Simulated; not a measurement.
One change: `C[SiH2][SiH](C)F` becomes `BO[SiH](C)F`.

PBE0-D4/def2-TZVP geometries, multiplicity 1. Each molecule was computed in one conformer, which needn't be the lowest.

| property | `C[SiH2][SiH](C)F` |
| --- | --- |
| HOMO energy (B3LYP/def2-TZVPP) / eV | -7.56 |
| HOMO energy (PBE/def2-TZVPP) / eV | -6.56 |
| LUMO energy (B3LYP/def2-TZVPP) / eV | -0.30 |
| LUMO energy (ωB97M-V/def2-TZVPP) / eV | 1.56 |
| size of the dipole moment (ωB97M-V/def2-TZVPP) / D | 1.13 |
| HOMO–LUMO gap (ωB97M-V/def2-TZVPP) / eV | 11.36 |

(1) Give the same properties after the change, and the shifts. (An estimate is asked.)

Answers

(1) The calculation gave: 
```
                                          property  `BO[SiH](C)F`  shift
               HOMO energy (B3LYP/def2-TZVPP) / eV          -8.36  -0.80
                 HOMO energy (PBE/def2-TZVPP) / eV          -7.06  -0.50
               LUMO energy (B3LYP/def2-TZVPP) / eV          -0.98  -0.68
             LUMO energy (ωB97M-V/def2-TZVPP) / eV           1.16  -0.40
size of the dipole moment (ωB97M-V/def2-TZVPP) / D           1.85   0.72
           HOMO–LUMO gap (ωB97M-V/def2-TZVPP) / eV          12.07   0.71
```

With PBE0 the HOMO falls by 0.80 eV and the LUMO falls by 0.61 eV, so the gap widens by about 0.19 eV. PBE moves the HOMO by -0.50 eV and ωB97M-V by -1.11 eV. Dipoles are sizes alone; their direction can turn.

B3LYP here is the variant with VWN-RPA as its local correlation; programs differ in this.

Positive LUMOs are unbound, so they and the gaps depend on the basis.

Wall times of runs on species here (11 to 14 atoms): PBE0-D4/def2-TZVPP single point (2 runs), 1.9 to 2.4 s each; B97M-V/def2-TZVPP single point, 4.7 s; wB97M-V/def2-TZVPP single point (2 runs), 6.5 to 9.5 s each; PBE0-D4/def2-TZVP relaxation (2 runs), 13 to 36 s each; PBE0-D4/def2-TZVP vibrational analysis, 1.8 min. They ran on 4 threads of AMD EPYC 9R45 or Arm Neoverse V2. The hosts were shared, and the program was a development build.
